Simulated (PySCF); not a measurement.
Starting geometry of a relaxation: [ScH2]+, start shape: linear.

```xyz
3

Sc     0.0000     0.0000     0.0000
H      0.0000     0.0000     2.1068
H      0.0000     0.0000    -2.1068
```
Charge +1, spin multiplicity 1.

Task: Does this structure survive relaxation with PBE0-D3(BJ)/def2-SVP, restricted, density fitting in PySCF 2.14.0, and what comes out?

Result: After 6 energy evaluations the energy has fallen by 58.0 kJ/mol and the intended bonds are there, in a shape that is linear. The end point (D∞h): saddle of order 2, 1786i, 1786i cm⁻¹. The lowest imaginary mode moves mainly H2, H3. The symmetry of the start probably held the run here.
Pushed off the saddle, the structure relaxes by a further 140.4 kJ/mol and now the bonds are those of the previous point, in a shape that is bent, 107° (now against before: H–Sc 1.72 against 1.82 Å; sorted bond angles differing by up to 73°). The end point (C2v): minimum.

Final geometry:
Bond lengths (Å): Sc1–H2 1.719, Sc1–H3 1.719; angles (°): H2–Sc1–H3 107.1.

At the first point: The restricted singlet is unstable at its end point: a broken-symmetry unrestricted one lies 0.49 kJ/mol lower (<S²> = 0.14), a sign of diradical character. Bonds are judged by distance (1.2 times the sum of covalent radii, 1.32 for bridging hydrogen, 1.5 where pieces are held stiffly; atoms across a flat four-ring of two O, N, S or halogen bridges, and doubly bridged s-block atoms, are not joined).
